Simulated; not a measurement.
Neutral oganesson, configuration [Rn] 5f14 6d10 7s2 7p6 (a chosen configuration; the ground configuration is not known). All-electron calculation, scalar-relativistic Kohn-Sham, SCAN, spin-polarised, spherical densities, finite nucleus; meta-GGA in the generalised Kohn-Sham scheme; Fermi nuclear charge, rms radius 6.14 fm (estimated from 0.836 A^(1/3) + 0.57 fm). Program: a radial shooting solver on a logarithmic mesh with Libxc functionals.

Local quantities along the radius. ELF = 1/(1 + alpha^2) is the electron localisation function; alpha = (tau - tau_W)/tau_unif compares the Pauli kinetic energy density with that of the uniform gas (summed over spins). tau is taken from the large components.

r (bohr)	ELF	alpha
0.001286	0.999	0.02276
0.001757	0.999	0.03386
0.002419	0.997	0.05494
0.003305	0.991	0.09675
0.004516	0.965	0.1902
0.006219	0.848	0.4227
0.008496	0.546	0.9124
0.0117	0.334	1.411
0.01598	0.450	1.105
0.02184	0.702	0.6519
0.03007	0.743	0.5885
0.04108	0.484	1.032
0.05657	0.377	1.286
0.07729	0.659	0.7196
0.1056	0.584	0.8445
0.1454	0.359	1.336
0.1986	0.676	0.6920
0.2736	0.498	1.005
0.3737	0.383	1.270
0.5106	0.648	0.7368
0.7031	0.444	1.119
0.9606	0.528	0.9457
1.323	0.511	0.9784
1.807	0.449	1.109
2.469	0.630	0.7657
3.4	0.634	0.7600
4.645	0.315	1.476
6.397	0.028	5.918
8.739	0.000	47.89

On this mesh the ELF has minima near r = 0.012, 0.048, 0.15, 0.32, 0.70, 1.8 bohr, which separate the shells, and maxima near 0.026 (0.76), 0.091 (0.69), 0.23 (0.68), 0.51 (0.65), 1.1 (0.56), 2.9 (0.67).

Self-consistent cycle (total energy in hartree, residual of the potential): 1: -54163.12456, 2e+01; 2: -54166.81956, 1e+01; 3: -54165.60330, 2e+00; 4: -54165.23293, 3e-01; 5: -54165.37504, 3e-02; 6: -54165.39059, 5e-03; 7: -54165.39153, 2e-03; 8: -54165.39120, 6e-04; 9: -54165.39121, 2e-04; 10: -54165.39122, 6e-05; 11: -54165.39122, 3e-05; 12: -54165.39121, 1e-05.

Timing: the calculation behind this took 0.38 s on one thread of AMD EPYC 7R43. The host was shared, so the time is rough.
